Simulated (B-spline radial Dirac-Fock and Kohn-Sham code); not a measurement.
## Electron momentum distribution of Rn¹¹⁺: Compton profiles

System: radon as Rn¹¹⁺ in the configuration 1s2 2s2 2p6 3s2 3p6 3d10 4s2 4p6 4d10 4f14 5s2 5p6 5d7.

The computed values come from a radial B-spline solver: the impulse approximation on relativistic Hartree-Fock (Dirac-Fock) wave functions, averaged over the configuration. pz is in atomic units of momentum; subshell profiles are per electron, for a selection of subshells; open shells are spread over both j values by their weights.

```
 pz   J total   J 2p3/2   J 4p1/2   J 5p1/2   J 5d5/2
  0     5.837    0.0165    0.0813     0.179     0.164
0.3     5.815    0.0165    0.0813     0.179     0.164
0.4     5.797    0.0165    0.0813     0.179     0.164
0.5     5.774    0.0165    0.0813     0.179     0.164
0.6     5.746    0.0165    0.0813     0.178     0.164
0.8     5.670    0.0165    0.0813     0.176     0.164
  1     5.567    0.0165    0.0812     0.172     0.163
1.2     5.435    0.0165    0.0810     0.166     0.161
1.4     5.273    0.0165    0.0807     0.157     0.157
1.6     5.083    0.0165    0.0803     0.145     0.151
1.8     4.869    0.0165    0.0797     0.132     0.142
  2     4.638    0.0165    0.0789     0.117     0.132
2.5     4.041    0.0165    0.0760    0.0792    0.0980
  3     3.511    0.0165    0.0716    0.0476    0.0637
  4     2.808    0.0164    0.0589    0.0167    0.0200
  5     2.390    0.0164    0.0433    0.0122   0.00758
  7     1.698    0.0163    0.0177   0.00917   0.00607
 10    0.9792    0.0159   0.00583   0.00193   0.00230
 15    0.4834    0.0145   0.00463   0.00107  0.000415
 20    0.2738    0.0122   0.00174  0.000459  0.000374
 30    0.1082   0.00704  0.000319  6.82e-05  0.000122
 40   0.05129   0.00345  0.000288  6.13e-05  2.80e-05
 60   0.01664  0.000744  0.000106  2.30e-05  1.85e-06
100  0.003741  5.12e-05  1.16e-05  2.52e-06    < 1e-6
```

J(0) = 5.837. The 5p3/2 subshell gives the largest part, 13 %.

Mean momentum ⟨p⟩ by subshell (a.u.): 1s1/2 98.3, 2s1/2 35.0, 2p1/2 45.7, 2p3/2 38.2, 3s1/2 17.5, 3p1/2 20.9, 3p3/2 18.6, 3d3/2 22.4, 3d5/2 21.7, 4s1/2 9.25, 4p1/2 10.4, 4p3/2 9.47, 4d3/2 10.6, 4d5/2 10.3, 4f5/2 11.0, 4f7/2 10.9, 5s1/2 4.43, 5p1/2 4.77, 5p3/2 4.39, 5d3/2 4.49, 5d5/2 4.37.
